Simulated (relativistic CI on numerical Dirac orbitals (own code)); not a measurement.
Charge states of americium

Method of calculation: Dirac-Coulomb-Breit CI, orbitals from a KLI potential per configuration, a model potential for QED, valence Slater integrals scaled by 0.9 (own radial code, finite nucleus).

Each species is treated in one configuration, given outside its closed core. Radial values are for the open shell of highest l, unscaled and averaged over j; ζ includes the Breit term. Labels give the leading LS character, summed over repeated terms.

| Ion | Configuration | Its lowest level | LS weight (%) | ⟨r⟩ (bohr) | ⟨r²⟩ (bohr²) | F² (cm⁻¹) | F⁴ (cm⁻¹) | ζ (cm⁻¹) |
| --- | --- | --- | --- | --- | --- | --- | --- | --- |
| Am⁴⁹⁺ | 4d¹⁰ | ¹S0 | 100 |  |  |  |  |  |
| Am⁵⁰⁺ | 4d⁹ | ²D5/2 | 100 | 0.3022 | 0.1046 |  |  | 208300 |
| Am⁵¹⁺ | 4d⁸ | ³F4 | 84 | 0.3005 | 0.1034 | 331700 | 225800 | 211000 |
| Am⁵²⁺ | 4d⁷ | ⁴F9/2 | 54 | 0.2989 | 0.1023 | 333400 | 227000 | 213700 |
| Am⁵³⁺ | 4d⁶ | J = 4 (mixed) | 42 | 0.2973 | 0.1012 | 335100 | 228200 | 216500 |
| Am⁵⁴⁺ | 4d⁵ | J = 5/2 (mixed) | 28 | 0.2957 | 0.1001 | 336700 | 229400 | 219300 |
| Am⁵⁵⁺ | 4d⁴ | ³P0 | 61 | 0.2941 | 0.09905 | 338400 | 230600 | 222100 |
| Am⁵⁶⁺ | 4d³ | J = 3/2 (mixed) | 42 | 0.2925 | 0.098 | 340100 | 231800 | 224900 |
| Am⁵⁷⁺ | 4d² | ³F2 | 71 | 0.2909 | 0.09696 | 341800 | 233000 | 227800 |
| Am⁵⁸⁺ | 4d | ²D3/2 | 100 | 0.2894 | 0.09595 |  |  | 230700 |
| Am⁵⁹⁺ | 3d¹⁰4s²4p⁶ | ¹S0 | 100 |  |  |  |  |  |
| Am⁶⁰⁺ | 3d¹⁰4s²4p⁵ | ²P°3/2 | 100 | 0.2879 | 0.0943 |  |  | 1.954e+06 |
| Am⁶¹⁺ | 3d¹⁰4s²4p⁴ | ³P2 | 68 | 0.2868 | 0.09354 | 349300 |  | 1.973e+06 |
| Am⁶²⁺ | 3d¹⁰4s²4p³ | J = 3/2 (mixed) | 49 | 0.2856 | 0.09279 | 350600 |  | 1.992e+06 |
| Am⁶³⁺ | 3d¹⁰4s²4p² | ³P0 | 68 | 0.2844 | 0.09206 | 351800 |  | 2.011e+06 |
| Am⁶⁴⁺ | 3d¹⁰4s²4p | ²P°1/2 | 100 | 0.2833 | 0.09133 |  |  | 2.031e+06 |
| Am⁶⁵⁺ | 3d¹⁰4s² | ¹S0 | 100 |  |  |  |  |  |
| Am⁶⁶⁺ | 3d¹⁰4s | ²S1/2 | 100 | 0.2705 | 0.08264 |  |  |  |
| Am⁶⁷⁺ | 3d¹⁰ | ¹S0 | 100 |  |  |  |  |  |
| Am⁶⁸⁺ | 3d⁹ | ²D5/2 | 100 | 0.1275 | 0.01887 |  |  | 710200 |
| Am⁶⁹⁺ | 3d⁸ | ³F4 | 83 | 0.1268 | 0.01864 | 803900 | 519000 | 720300 |
| Am⁷⁰⁺ | 3d⁷ | ⁴F9/2 | 52 | 0.1261 | 0.01842 | 809200 | 522500 | 730600 |
| Am⁷¹⁺ | 3d⁶ | J = 4 (mixed) | 43 | 0.1253 | 0.0182 | 814500 | 526100 | 740900 |
| Am⁷²⁺ | 3d⁵ | J = 5/2 (mixed) | 29 | 0.1246 | 0.01799 | 819800 | 529700 | 751400 |

Run times: 24 timed runs behind this took 0.07 to 0.12 s of wall time each (median 0.098 s), on one thread (processor not recorded).
